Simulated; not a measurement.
A set of 12 reactions (ligand exchange), with CCSD(T)/CBS values in kJ/mol:

```csv
reaction,ΔE
`F[SiH]([SiH3])[CH2][AlH2]` + NH₃ → `N[SiH](F)[CH2][AlH2]` + SiH₄,-96.4
`C[SiH2][SnH2][SH]` + `B[SeH]` → `B[Se][SiH2]C` + `[SH][SnH3]`,-27.6
`CN[BH][GeH3]` + HCl → `CNBCl` + GeH₄,-91.3
`[F][Ga]([F])[I]` + H₂S → `[F][Ga]([F])[SH]` + HI,34.1
`[SiH3]C1=CO[SiH2]1` + `O[SiH](F)[SeH]` → `F[SiH]([SeH])O[SiH3]` + `C1=C[SiH2]O1`,-78.2
`C[CH2][Ge][F]` + `CC(C)(C)O` → `CC(C)(C)[O][Ge][F]` + `CC`,-130.2
`B[Si](O)(F)OC` + NH₃ → `BN` + `CO[SiH](O)F`,-173.5
`[SiH3][O][GeH2][SH]` + `C[S][Mg][OH]` → `C[S][Mg][O][SiH3]` + `[OH][GeH2][SH]`,-22.5
`C#C[SiH2][GeH3]` + `BO` → `BO[SiH2]C#C` + GeH₄,-68.8
`C=C[SiH2][S][GeH3]` + `OC(O)O` → `OC(O)[O][GeH3]` + `C=C[SiH2]S`,26.4
`C[CH](C)[Ga]([OH])[OH]` + H₂S → `C[CH](C)[Ga]([OH])[SH]` + H₂O,-33.4
`CCB(O)Br` + H₂S → `CCB(S)Br` + H₂O,48.3
```

Isolated molecules relaxed with PBE0-D4/def2-TZVP; ΔE leaves out vibrations. CCSD(T)/CBS adds triple-zeta CCSD(T) − MP2 to the extrapolated MP2 energy (def2 sets, frozen cores). This one scheme is used for every species. DFT in def2-TZVPP. B3LYP here is the variant with VWN-RPA as its local correlation; programs differ in this. Elements past krypton have def2 core potentials. For Br, Ga, Ge, I, Mg, Se, Sn outer-core shells are correlated without core-valence functions, which leaves a few kJ/mol of doubt a bond. Scalar relativity is left out up to krypton. One conformer a species, not always the lowest. Close contacts that the SMILES don't draw, and that count in the energies: Al···F 2.03 Å in `N[SiH](F)[CH2][AlH2]`.

Question: Give the mean, mean absolute and largest difference (level minus CCSD(T)/CBS, kJ/mol) for: PBE-D4, PBE0-D4, B3LYP-D4, ωB97X-V, B2PLYP, r2SCAN, PBE0, B3LYP, CCSD/def2-TZVPP, CCSD(T)/def2-TZVPP, HF/def2-QZVPP, MP2/def2-QZVPP, MP2/CBS(def2), CCSD/CBS(def2). (Best estimate.)

Answer: The calculation gave: 
```tsv
level	mean	mean absolute	largest
PBE-D4	5.6	7.4	23.7
PBE0-D4	3.9	5.5	16.0
B3LYP-D4	-0.6	3.4	-10.6
ωB97X-V	-0.2	3.5	8.8
B2PLYP	-2.7	5.6	-9.8
r2SCAN	-0.4	3.9	-9.3
PBE0	3.3	5.7	14.3
B3LYP	-1.5	5.9	14.1
CCSD/def2-TZVPP	-0.8	3.6	9.2
CCSD(T)/def2-TZVPP	-0.5	2.4	5.2
HF/def2-QZVPP	-7.9	15.2	-29.4
MP2/def2-QZVPP	-2.9	4.1	-8.5
MP2/CBS(def2)	-2.5	4.3	-7.3
CCSD/CBS(def2)	-0.3	2.0	4.0
```

The largest T1 diagnostic in the set is 0.014, for `[SiH3]C1=CO[SiH2]1` (customary mark 0.02).

CCSD(T)/CBS is a level of theory with its own doubt, and the functionals carry their triple-zeta basis error, so these figures describe this set and don't rank the functionals.

Wall times of runs on species here (2 to 16 atoms): PBE0-D4/def2-TZVPP single point (43 runs), 0.2 to 9.5 s each on 2 to 4 threads, plus one NVIDIA H100 GPU for 4 of the runs; wB97X-V/def2-TZVPP single point (43 runs), 0.45 to 14 s each on 2 to 4 threads, plus one NVIDIA H100 GPU for 4 of the runs; MP2/def2-QZVPP single point (32 runs), 4.4 to 50 s each on 2 to 4 threads, plus one NVIDIA H100 GPU for 5 of the runs; PBE0-D4/def2-TZVP vibrational analysis (31 runs), 0.8 s to 3.9 min each on 2 to 4 threads, plus one NVIDIA H100 GPU for 3 of the runs. They ran on various AMD EPYC, Arm Neoverse and Intel Xeon processors (where recorded). Some hosts and some GPUs were shared, so the times are rough. The program was a development build.
